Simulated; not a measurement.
Results of a calculation; reference values are marked as such.
Db, 105 electrons, occupied as [Rn] 5f14 6d3 7s2. Code: a radial shooting solver on a logarithmic mesh with Libxc functionals. Model: Dirac Kohn-Sham, revPBE, spin-unpolarised, spherical densities, finite nucleus; open shells fill j = l - 1/2 first; Fermi nuclear charge, rms radius 5.96 fm (estimated from 0.836 A^(1/3) + 0.57 fm).

Normalised radial functions P(r) = r R(r) (large component), r in bohr:

| r | 6p1/2 |
|---|---|
| 0.000919 | 0.0245 |
| 0.001276 | 0.0319 |
| 0.001771 | 0.0418 |
| 0.002478 | 0.0555 |
| 0.00344 | 0.0736 |
| 0.004776 | 0.0978 |
| 0.00663 | 0.1287 |
| 0.009203 | 0.1649 |
| 0.01278 | 0.2001 |
| 0.01774 | 0.2185 |
| 0.02462 | 0.1930 |
| 0.03418 | 0.0921 |
| 0.04782 | -0.0920 |
| 0.06639 | -0.2671 |
| 0.09216 | -0.2588 |
| 0.1279 | 0.0425 |
| 0.1776 | 0.3838 |
| 0.2465 | 0.2438 |
| 0.3422 | -0.3623 |
| 0.4751 | -0.5471 |
| 0.6595 | 0.1691 |
| 0.9229 | 0.9685 |
| 1.281 | 1.0045 |
| 1.779 | 0.5526 |
| 2.469 | 0.1743 |
| 3.427 | 0.0297 |
| 4.758 | 0.0023 |
| 6.605 | 0.0001 |
| 9.169 | 0.0000 |
| 12.73 | 0.0000 |

6p1/2: eigenvalue -53.852 eV, 4 radial nodes at r = 0.0410, 0.124, 0.284, 0.622 bohr, <r> = 1.22 bohr, 90 % of the charge inside 1.76 bohr.

Time and hardware: the calculation behind this needed 0.26 s of wall time on one thread (processor not recorded).
